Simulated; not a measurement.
Problem. Ionisation of neutral hassium, [Rn] 5f14 6d6 7s2, to [Rn] 5f14 6d5 7s2 as the strength of local exchange is varied. All-electron calculation, Dirac Kohn-Sham, Slater X-alpha exchange (alpha = 2/3 is LDA exchange), no correlation, spin-unpolarised, spherical densities, finite nucleus; open shells fill j = l - 1/2 first; Fermi nuclear charge, rms radius 5.97 fm (estimated from 0.836 A^(1/3) + 0.57 fm). Program: a radial shooting solver on a logarithmic mesh with Libxc functionals.

alpha  E(Hs) (hartree)  exchange (hartree)  IE (eV)  -e of the level emptied (eV)  <r> of it (bohr)
0.667      -42829.2685           -620.4390    7.407                 3.235 (6d5/2)             2.241
0.729      -42886.9813           -679.0719    8.106                 3.828 (6d5/2)             2.195
0.745      -42901.8882           -694.2294    8.290                 3.986 (6d5/2)             2.184
0.879      -43026.9471           -821.5993    9.905                 5.386 (6d5/2)             2.097
0.969      -43111.1558           -907.5730   11.055                 6.401 (6d5/2)             2.046
x          -43051.2564           -846.4010   10.232                 5.673 (6d5/2)             2.082

Which alpha was used in the last row?

Solution. alpha = 0.905. NIST Atomic Spectra Database: 7.6 +/- 0.5 eV (semi-empirical). The Delta-SCF value meets it near alpha = 0.68. Spin polarisation and multiplet splitting are left out, so open shells lie too high by an amount that depends on their filling.

Beside tabulated values, note that spin-unpolarised runs miss the spin-polarisation part of the exchange energy of open shells.

Cost: 12 timed runs behind this needed 0.15 to 0.16 s of wall time each (median 0.15 s), on one thread (processor not recorded).
